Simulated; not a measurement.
Program: an electronic-structure code. Geometries: PBE0-D4/def2-TZVP. ΔE: electronic, gas phase. CCSD(T)/CBS is the MP2 limit (def2-TZVPP, def2-QZVPP) plus CCSD(T) − MP2 in def2-TZVPP, frozen cores. DFT in def2-TZVPP. Elements past krypton have def2 core potentials. For I outer-core shells are correlated without core-valence functions, which leaves a few kJ/mol of doubt a bond. One conformer a species, not always the lowest.

`CBO[SiH](O)F` + `C=C[SiH2]I` → `O[SiH](F)[SiH2]I` + `C=COBC`  (redistribution)

```csv
level,ΔE (kcal/mol)
PBE-D4,38.8
CCSD/def2-TZVPP,49.5
HF/def2-QZVPP,54.9
MP2/CBS(def2),51.0
```

(1) What does CCSD(T)/CBS give? (Estimate.)

Largest T1 diagnostic among the species: 0.013.

## Answers

(1) The program gave: +48.3 kcal/mol. The listed levels differ from it by -9.5, 1.2, 6.6, 2.7 kcal/mol.

In def2-TZVPP, CCSD(T) changes the Hartree–Fock value by −6.1 kcal/mol (the triples alone add −1.2 kcal/mol) and MP2 changes it by −3.4 kcal/mol. The D4 term adds −1.3 kcal/mol with B3LYP and −0.7 kcal/mol with PBE0; it sums over pairs of atoms, weighted by their polarisabilities, and B3LYP, whose exchange is more repulsive, gets the larger term.

B3LYP here is the variant with VWN-RPA as its local correlation; programs differ in this.

CCSD(T)/CBS has its own doubt, a few kJ/mol and more with outer-core shells, so smaller differences from it don't rank the levels.

Wall times of runs on species here (9 to 12 atoms): PBE-D4/def2-TZVPP single point (4 runs), 1.6 to 3.1 s each; MP2/def2-QZVPP single point (4 runs), 14 to 23 s each; PBE0-D4/def2-TZVP relaxation (4 runs), 26 to 46 s each; PBE0-D4/def2-TZVP vibrational analysis (2 runs), 1.8 to 6.1 min each. They ran on 4 threads of AMD EPYC 9R45 or Arm Neoverse V1 (where recorded). Some hosts were shared with other jobs. The program was a development build.
